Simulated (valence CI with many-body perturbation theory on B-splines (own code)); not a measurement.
## E1 line list for Fl LXXXIV

Computed by relativistic CI+MBPT: three valence electrons over a frozen Dirac-Fock core [Ar] 3d10, a basis of 11 s, 11 p, 9 d, 7 f, 5 g, 2 h, 1 i functions for each j, with the one-electron correlation potential Σ1, the two-electron term Σ2, the three-electron term Σ3, Breit, model QED; selected CI, second order for the rest (own B-spline code, finite nucleus).

The last digits are not significant, and no measured levels were compared; by estimate large intervals hold to a few tenths of a per cent, small ones and those within an open d or f shell to about a per cent. The start configuration was taken from a lighter ion of the sequence.

Lines 201 to 250 of 264 in falling wavelength, among levels below 3085.7 eV, chosen from the strongest by gf and those to the six lowest levels. Wavelengths and rates use the calculated energies. Electric multipoles are in the length gauge, E1 and E2 with the static RPA response of the core. Weak lines are less certain than strong ones. Lines between different terms over intervals too small for the method are left out, as are lines whose strength nearly cancels. The highest levels of a list are the least certain.

Levels are named by their leading jj configuration (3d3/2^4 stands for four electrons in 3d with j = 3/2), which in mixed levels can hold well under half, so a name can repeat and another be missing. Letters in brackets count levels of one name in rising energy.

| λ vac (nm) | Upper | Lower | A (s⁻¹) | S (a.u.) with core polarisation | S without |
| --- | --- | --- | --- | --- | --- |
| 0.8925 | (4s 4d3/2^2) J=1/2 | (4s 4p1/2 4d3/2) J=1/2 | 3.42e+13 | 2.40e-02 | 2.51e-02 |
| 0.8915 | (4s^2 4d3/2) J=3/2 | (4s^2 4p1/2) J=1/2 | 5.47e+13 | 7.65e-02 | 8.01e-02 |
| 0.8915 | (4s 4p3/2 4d3/2) J=3/2 [a] | (4s 4p1/2 4p3/2) J=3/2 [a] | 3.29e+13 | 4.59e-02 | 4.81e-02 |
| 0.8914 | (4s 4p3/2 4d3/2) J=5/2 [b] | (4s 4p1/2 4p3/2) J=3/2 [b] | 3.00e+13 | 6.29e-02 | 6.59e-02 |
| 0.8912 | (4s 4p3/2 4d3/2) J=1/2 [b] | (4s 4p1/2 4p3/2) J=1/2 | 4.18e+13 | 2.92e-02 | 3.06e-02 |
| 0.8911 | (4s 4p3/2 4d3/2) J=1/2 [a] | (4s 4p1/2 4p3/2) J=3/2 [a] | 3.44e+13 | 2.40e-02 | 2.52e-02 |
| 0.8905 | (4s 4p3/2 4d3/2) J=5/2 [a] | (4s 4p1/2 4p3/2) J=3/2 [a] | 1.72e+13 | 3.60e-02 | 3.77e-02 |
| 0.8903 | (4s 4p1/2 4d3/2) J=3/2 [b] | (4s 4p1/2^2) J=1/2 | 6.26e+13 | 8.72e-02 | 9.12e-02 |
| 0.8892 | (4s 4p3/2 4d3/2) J=1/2 [b] | (4s 4p1/2 4p3/2) J=3/2 [b] | 3.15e+12 | 2.19e-03 | 2.29e-03 |
| 0.8853 | (4s 4d3/2^2) J=5/2 | (4s 4p1/2 4d3/2) J=5/2 | 3.97e+13 | 8.16e-02 | 8.54e-02 |
| 0.8828 | (4s 4d3/2^2) J=3/2 | (4s 4p1/2 4d3/2) J=3/2 [a] | 3.94e+13 | 5.35e-02 | 5.60e-02 |
| 0.8826 | (4s 4p3/2 4d3/2) J=3/2 [b] | (4s 4p1/2 4p3/2) J=5/2 | 1.53e+11 | 2.08e-04 | 2.18e-04 |
| 0.8789 | (4s 4p3/2 4d3/2) J=5/2 [b] | (4s 4p1/2 4p3/2) J=5/2 | 1.81e+12 | 3.63e-03 | 3.79e-03 |
| 0.8749 | (4s 4d3/2^2) J=5/2 | (4s 4p1/2 4d3/2) J=3/2 [a] | 1.67e+12 | 3.32e-03 | 3.47e-03 |
| 0.8723 | (4s 4p3/2 4d3/2) J=3/2 [b] | (4s 4p1/2 4p3/2) J=3/2 [a] | 4.90e+11 | 6.42e-04 | 6.72e-04 |
| 0.8687 | (4s 4p3/2 4d3/2) J=5/2 [b] | (4s 4p1/2 4p3/2) J=3/2 [a] | 2.36e+10 | 4.59e-05 | 4.85e-05 |
| 0.8665 | (4s 4p3/2 4d3/2) J=1/2 [b] | (4s 4p1/2 4p3/2) J=3/2 [a] | 2.74e+09 | 1.76e-06 | 1.82e-06 |
| 0.8033 | (4s 4p3/2 4d5/2) J=5/2 [a] | (4s 4p1/2 4p3/2) J=3/2 [b] | 1.07e+11 | 1.64e-04 | 1.71e-04 |
| 0.7973 | (4s 4p3/2 4d5/2) J=3/2 [a] | (4s 4p1/2 4p3/2) J=3/2 [b] | 1.80e+11 | 1.80e-04 | 1.89e-04 |
| 0.7932 | (4s 4p3/2 4d5/2) J=5/2 [a] | (4s 4p1/2 4p3/2) J=5/2 | 2.47e+11 | 3.65e-04 | 3.81e-04 |
| 0.7888 | (4s 4p3/2 4d5/2) J=7/2 [a] | (4s 4p1/2 4p3/2) J=5/2 | 4.95e+11 | 9.60e-04 | 1.00e-03 |
| 0.7874 | (4s 4p3/2 4d5/2) J=1/2 | (4s 4p1/2 4p3/2) J=3/2 [b] | 4.41e+11 | 2.13e-04 | 2.22e-04 |
| 0.7873 | (4s 4p3/2 4d5/2) J=3/2 [a] | (4s 4p1/2 4p3/2) J=5/2 | 5.91e+09 | 5.70e-06 | 6.02e-06 |
| 0.7863 | (4s 4p1/2 4d5/2) J=3/2 | (4s 4p1/2^2) J=1/2 | 9.71e+11 | 9.31e-04 | 9.73e-04 |
| 0.7848 | (4s 4p3/2 4d5/2) J=5/2 [a] | (4s 4p1/2 4p3/2) J=3/2 [a] | 5.92e+08 | 8.48e-07 | 8.88e-07 |
| 0.7842 | (4s 4p3/2 4d5/2) J=3/2 [b] | (4s 4p1/2 4p3/2) J=3/2 [b] | 4.83e+08 | 4.59e-07 | 4.93e-07 |
| 0.7820 | (4s 4p3/2 4d5/2) J=7/2 [b] | (4s 4p1/2 4p3/2) J=5/2 | 1.19e+11 | 2.25e-04 | 2.35e-04 |
| 0.7815 | (4s 4p3/2 4d5/2) J=5/2 [b] | (4s 4p1/2 4p3/2) J=3/2 [b] | 2.11e+11 | 2.99e-04 | 3.12e-04 |
| 0.7791 | (4s 4p3/2 4d5/2) J=3/2 [a] | (4s 4p1/2 4p3/2) J=3/2 [a] | 1.37e+11 | 1.28e-04 | 1.34e-04 |
| 0.7745 | (4s 4p3/2 4d5/2) J=3/2 [b] | (4s 4p1/2 4p3/2) J=5/2 | 1.55e+11 | 1.42e-04 | 1.48e-04 |
| 0.7719 | (4s 4p3/2 4d5/2) J=5/2 [b] | (4s 4p1/2 4p3/2) J=5/2 | 1.12e+11 | 1.53e-04 | 1.60e-04 |
| 0.7696 | (4s 4p3/2 4d5/2) J=1/2 | (4s 4p1/2 4p3/2) J=3/2 [a] | 3.91e+09 | 1.76e-06 | 1.87e-06 |
| 0.7665 | (4s 4p3/2 4d5/2) J=3/2 [b] | (4s 4p1/2 4p3/2) J=3/2 [a] | 1.74e+10 | 1.55e-05 | 1.62e-05 |
| 0.7640 | (4s 4p3/2 4d5/2) J=5/2 [b] | (4s 4p1/2 4p3/2) J=3/2 [a] | 8.33e+10 | 1.10e-04 | 1.15e-04 |
| 0.6933 | (4p1/2 4p3/2 4d3/2) J=5/2 [a] | (4s^2 4p3/2) J=3/2 | 9.49e+08 | 9.36e-07 | 9.85e-07 |
| 0.6915 | (4p1/2 4p3/2 4d3/2) J=3/2 [a] | (4s^2 4p3/2) J=3/2 | 1.04e+09 | 6.81e-07 | 7.18e-07 |
| 0.6913 | (4p1/2 4p3/2 4d3/2) J=1/2 [a] | (4s^2 4p3/2) J=3/2 | 5.51e+07 | 1.80e-08 | 1.91e-08 |
| 0.6855 | (4p1/2^2 4d3/2) J=3/2 | (4s^2 4p1/2) J=1/2 | 2.24e+10 | 1.42e-05 | 1.50e-05 |
| 0.6796 | (4p1/2 4p3/2 4d3/2) J=3/2 [b] | (4s^2 4p3/2) J=3/2 | 2.64e+10 | 1.64e-05 | 1.73e-05 |
| 0.6791 | (4p1/2 4p3/2 4d3/2) J=5/2 [b] | (4s^2 4p3/2) J=3/2 | 3.51e+10 | 3.25e-05 | 3.44e-05 |
| 0.6784 | (4p1/2 4p3/2 4d3/2) J=1/2 [b] | (4s^2 4p3/2) J=3/2 | 2.85e+10 | 8.77e-06 | 9.30e-06 |
| 0.6549 | (4s 4d3/2^2) J=3/2 | (4s^2 4p3/2) J=3/2 | 5.24e+08 | 2.91e-07 | 2.98e-07 |
| 0.6506 | (4s 4d3/2^2) J=5/2 | (4s^2 4p3/2) J=3/2 | 1.97e+10 | 1.60e-05 | 1.68e-05 |
| 0.6463 | (4s 4d3/2^2) J=1/2 | (4s^2 4p3/2) J=3/2 | 5.15e+09 | 1.37e-06 | 1.45e-06 |
| 0.6216 | (4p1/2 4p3/2 4d5/2) J=5/2 [a] | (4s^2 4p3/2) J=3/2 | 9.68e+07 | 6.88e-08 | 7.29e-08 |
| 0.5902 | (4s 4p1/2 4f5/2) J=3/2 | (4s^2 4p1/2) J=1/2 | 8.53e+10 | 3.46e-05 | 3.62e-05 |
| 0.5248 | (4p1/2 4p3/2^2) J=3/2 | (4s 4p1/2^2) J=1/2 | 4.65e+08 | 1.33e-07 | 1.35e-07 |
| 0.5221 | (4s 4p3/2^2) J=1/2 | (4s^2 4p1/2) J=1/2 | 3.10e+10 | 4.35e-06 | 4.46e-06 |
| 0.5210 | (4s 4p3/2^2) J=3/2 | (4s^2 4p1/2) J=1/2 | 8.12e+08 | 2.27e-07 | 2.33e-07 |
| 0.5210 | (4p1/2 4p3/2^2) J=1/2 | (4s 4p1/2^2) J=1/2 | 2.86e+10 | 3.99e-06 | 4.08e-06 |

Time and hardware: the run behind this took 83 s (wall time) on one thread of Intel Xeon 6975P-C (Granite Rapids). The host was shared with other jobs, which can slow a run.
